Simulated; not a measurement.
Values are calculated unless marked as measured or tabulated.
Q: The astatine ion At+, 84 electrons, occupied as [Xe] 4f13 5d10 6s2 6p5 (not the ground configuration). Code: a radial shooting solver on a logarithmic mesh with Libxc functionals. Model: Dirac Kohn-Sham, PBE, spin-unpolarised, spherical densities, finite nucleus; open shells fill j = l - 1/2 first; Fermi nuclear charge, rms radius 5.5391 fm. Some entries of the table are withheld. Estimate them.

orbital  occ.  eigenvalue (eV)  <r> (bohr)
1s1/2       2        -95702.54     0.01529
2s1/2       2        -17362.30     0.06360
2p1/2       2        -16706.52     0.05196
2p3/2       4        -14107.19     0.06126
3s1/2       2        -4263.052      0.1653
3p1/2       2              (1)         (2)
3p3/2       4              (3)         (4)
3d3/2       4        -2887.997      0.1498
3d5/2       6        -2764.810      0.1549
4s1/2       2        -1027.259      0.3623
4p1/2       2              (5)      0.3622
4p3/2       4              (6)      0.3968
4d3/2       4        -534.0462      0.3978
4d5/2       6        -506.4033      0.4086
4f5/2       6        -227.8217      0.4092
4f7/2       7        -221.1562      0.4148
5s1/2       2        -205.5143      0.7799
5p1/2       2              (7)      0.8220
5p3/2       4              (8)      0.9041
5d3/2       4         -57.6130       1.064
5d5/2       6         -53.3414       1.098
6s1/2       2              (9)       1.863
6p1/2       2         -18.4940       2.174
6p3/2       3         -14.7180       2.455

A: 
(1) 3p1/2 eigenvalue (eV): -3964.027
(2) 3p1/2 <r> (bohr): 0.1559
(3) 3p3/2 eigenvalue (eV): -3378.065
(4) 3p3/2 <r> (bohr): 0.1728
(5) 4p1/2 eigenvalue (eV): -895.6462
(6) 4p3/2 eigenvalue (eV): -748.1526
(7) 5p1/2 eigenvalue (eV): -157.7190
(8) 5p3/2 eigenvalue (eV): -126.5947
(9) 6s1/2 eigenvalue (eV): -29.9624

Timing: the run behind this took 0.18 s (wall time) on one thread (processor not recorded).
